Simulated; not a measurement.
Saddle point of C2H8BNS, closed shell (C₂H₈BNS ([CH3][N]([CH3])[BH][SH]) → C₂H₆BN ([CH3][N]1[BH][CH2]1) + H₂S; bonds formed: B1–C5, S2–H6; bonds broken: B1–S2, C5–H6), PBE0-D4/def2-TZVP structure:

B1  (0.253, 0.796, 0.650)
S2  (1.621, -0.724, 1.248)
N3  (-0.851, 0.345, -0.132)
C4  (-1.481, -0.938, -0.256)
C5  (0.246, 0.745, -0.980)
H6  (1.559, 0.204, 0.064)
H7  (0.395, 1.690, 1.421)
H8  (2.394, 0.123, 1.943)
H9  (-2.080, -1.134, 0.636)
H10  (-0.763, -1.765, -0.370)
H11  (-2.148, -0.952, -1.122)
H12  (0.730, -0.054, -1.552)
H13  (0.125, 1.664, -1.550)
(Å)

Energies are electronic, without zero-point energy. Barriers and step energies count from the start structure reached by relaxing down the imaginary mode; all methods use the PBE0-D4 structures, on which another method's saddle can fall below an end. Basis: def2-TZVPP, with def2-QZVPP for the basis limit; cores frozen in the correlated methods. B3LYP uses VWN-RPA correlation. Extrapolation: Hartree–Fock as exp(−7.88 √X), correlation as X^−2.97.

```tsv
method	barrier (kJ/mol)	step energy (kJ/mol)
SPW92	290.6	272.3
PBE-D4	302.0	253.3
BLYP-D4	328.0	251.0
r2SCAN-D4	320.9	263.6
B97M-V	332.2	258.6
PBE0-D4	323.7	262.9
B3LYP-D4	344.2	258.6
r2SCAN0-D4	?	268.6
BHLYP-D4	?	270.4
CAM-B3LYP-D4	354.8	261.2
wB97X-V	346.5	261.3
wB97M-V	341.8	258.4
B2PLYP	348.6	257.9
PBE-QIDH	340.1	270.0
RPA on PBE	346.5	259.3
HF	421.2	261.6
MP2	?	267.4
CCSD	363.1	263.9
CCSD(T)	349.9	264.8
```

(1) Fill in the withheld barriers. (To be estimated.)

T1 diagnostic: at most 0.013.

Results:

(1) The calculation gives: r2SCAN0-D4 334.9; MP2 338.3; BHLYP-D4 372.3 kJ/mol. Each is the energy of the saddle less that of the start structure, by the same method.

For comparison, the barrier by CCSD(T) at an estimated basis limit (MP2 extrapolated from triple and quadruple zeta, plus CCSD(T) − MP2 in triple zeta) is 348.1 kJ/mol.

Labels in which every atom is bracketed show which atoms are joined, not bond orders.

For scale, one of the runs: CCSD(T)/def2-TZVPP, 278 basis functions, launched by `dft run in.yaml --threads 8 --pin off --events-out ev --progress --plain --max-ram 19148MiB`. The run took 94 s on 8 CPU threads of a Oxide Virtual Turin-like (shared host), with 7.9 GiB of host memory at its peak.
